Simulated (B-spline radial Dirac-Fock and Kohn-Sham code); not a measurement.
**X-ray lines that fill the 3p3/2 vacancy in Hs⁴⁺**

System: Hs⁴⁺ in the configuration 1s2 2s2 2p6 3s2 3p6 3d10 4s2 4p6 4d10 4f14 5s2 5p6 5d10 5f14 6s2 6p6 6d4 (predicted ground configuration).

The run's input, task.json:

```json
{"items": [{
  "Z": 108,
  "q": 4,
  "cfg": [[1, 0, 2], [2, 0, 2], [2, 1, 6], [3, 0, 2], [3, 1, 6], [3, 2, 10], [4, 0, 2], [4, 1, 6], [4, 2, 10], [4, 3, 14], [5, 0, 2], [5, 1, 6], [5, 2, 10], [5, 3, 14], [6, 0, 2], [6, 1, 6], [6, 2, 4]],
  "A": 269,
  "rrms": 5.9666,
  "do": ["binding", "quiet", "decay"],
  "holes": ["K", "L1", "L2", "L3", "M1", "M2", "M3", "M4", "M5", "N1", "N2", "N3", "N4", "N5", "N6", "N7"]
}]}
```

Launch: `python xray_run.py task.json out`

These are calculated numbers from a radial B-spline solver; the model is independent-particle radiative and Coulomb Auger rates from relativistic LDA hole-state orbitals, with Dirac-Fock energies.

| line | multipole | energy (eV) | width (meV) | share (%) |
| --- | --- | --- | --- | --- |
| M3-M4 | E1 | 746.0 | 0.225 | 0.0611 |
| M3-M5 | E1 | 1118.7 | 7.47 | 2.03 |
| M3-N1 | E1 | 4067.1 | 61.4 | 16.7 |
| M3-N2 | E2 | 4301.5 | 0.244 | 0.0664 |
| M3-N3 | E2 | 4896.4 | 0.218 | 0.0594 |
| M3-N4 | E1 | 5258.5 | 26.1 | 7.10 |
| Mγ | E1 | 5358.4 | 186 | 50.6 |
| M3-N6 | E2 | 5835.5 | 0.666 | 0.181 |
| M3-N7 | E2 | 5863.7 | 3.98 | 1.08 |
| M3-O1 | E1 | 6037.5 | 16.9 | 4.59 |
| M3-O2 | E2 | 6140.5 | 0.0602 | 0.0164 |
| M3-O3 | E2 | 6302.6 | 0.0697 | 0.0189 |
| M3-O4 | E1 | 6453.8 | 6.82 | 1.85 |
| M3-O5 | E1 | 6477.6 | 50.3 | 13.7 |
| M3-P1 | E1 | 6591.1 | 3.85 | 1.05 |
| M3-O6 | E2 | 6655.1 | 0.0765 | 0.0208 |
| M3-O7 | E2 | 6659.5 | 0.470 | 0.128 |
| M3-P4 | E1 | 6701.3 | 0.355 | 0.0966 |
| M3-P5 | E1 | 6703.6 | 2.59 | 0.704 |

The listed lines hold 100.0 % of the radiative rate. The radiative width is 0.368 eV in the length form and 0.367 eV in the velocity form; the two differ because the transition energies are not eigenvalue differences of the potential that gave the orbitals.
